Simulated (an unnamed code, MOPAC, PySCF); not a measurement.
adamantane-like cage (HSn)3(ethylSn)O6, neutral singlet in the gas phase. In the def2 sets core potentials replace the inner electrons of Sn.

Cartesian coordinates (Å):
```xyz
20

Sn     0.6528     0.1816     0.2991
Sn     0.5208    -2.3279    -2.0425
Sn    -1.8451     0.1476    -2.0652
Sn    -1.8356    -2.1877     0.4371
O      1.6031    -1.1046    -0.9027
O     -0.5829     1.1780    -0.9247
O     -0.5723    -0.9746     1.3823
O     -2.8650    -0.9999    -0.7910
O     -0.6827    -3.2811    -0.7696
O     -0.6902    -1.1271    -3.0763
H      1.4470    -3.3683    -3.0181
H     -2.8358     1.1064    -3.0610
H     -2.8167    -3.1178     1.4690
C      1.8774     1.5151     1.4601
C      1.0591     2.6730     2.0307
H      2.6725     1.8558     0.7798
H      2.3434     0.9001     2.2442
H      1.7095     3.3639     2.5928
H      0.5627     3.2503     1.2358
H      0.2779     2.3170     2.7202
```
Charge 0, multiplicity 1.

All levels are single points at this geometry (B3LYP-D3(BJ)/def2-SVP); Pople sets use spherical d functions. Orbital energies aren't observables, and empty levels follow the basis.

PBE-D3(BJ)/def2-SVP in the unnamed code gives HOMO (eV) = -6.28.

**Question.** Estimate the HOMO (eV) from each of these levels: B3LYP-D3(BJ)/def2-SVP in the unnamed code; PBE/6-31G* (LANL2DZ on Sn) in PySCF; HF/6-31G* (LANL2DZ on Sn) in PySCF; PM3 in MOPAC; PM7 in MOPAC.

**Answer.** 
```csv
level,HOMO (eV)
B3LYP-D3(BJ)/def2-SVP in the unnamed code,-7.66
PBE/6-31G* (LANL2DZ on Sn) in PySCF,-6.25
HF/6-31G* (LANL2DZ on Sn) in PySCF,-11.26
PM3 in MOPAC,-10.62
PM7 in MOPAC,-9.52
```
